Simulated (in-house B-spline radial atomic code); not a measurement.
RPA and G0W0 for the uranium ion U⁶⁺, [Xe] 4f14 5d10 6s2 6p6, as one setting changes: the highest l of the empty states. Start: PBE0. A dash marks a level of low quasi-particle weight. Computed with an all-electron radial atomic-structure program (B-spline basis): all electrons, scalar-relativistic (spin-free one-electron X2C), finite nucleus, each spin shell either full or empty, empty states to the listed l with an (l + 1/2)⁻⁴ tail; G0W0 by contour deformation at full frequency.

Without the two-electron picture change, the correlation of inner shells comes somewhat too large for so heavy an element.

Spin-orbit coupling, left out, splits p levels strongly here.

| highest l of the empty states | RPA summed (Eh) | RPA extrapolated (Eh) | G0W0 level (eV) |
| --- | --- | --- | --- |
| 5 | -6.7165 | -7.9236 | 6p -93.34 |
| 6 | -7.1617 | -7.9263 | 6p -93.33 |
| 7 | -7.4042 | -7.8999 | 6p -93.32 |
| 8 | ? | ? | ? |
| 9 | ? | ? | ? |
| 10 | -7.6759 | -7.8305 | 6p -93.30 |
| 11 | -7.7087 | -7.8191 | 6p -93.30 |

**Question.** What belongs in the row for 9?

**Answer.** RPA summed (Eh): -7.6249; RPA extrapolated (Eh): -7.8469; G0W0 level (eV): 6p -93.31.

**Question.** What belongs in the row for 8?

**Answer.** RPA summed (Eh): -7.5427; RPA extrapolated (Eh): -7.8712; G0W0 level (eV): 6p -93.31.

Run times: 7 timed runs behind this needed 5.2 to 9.5 s of wall time each (median 7.2 s), on one thread (processor not recorded).
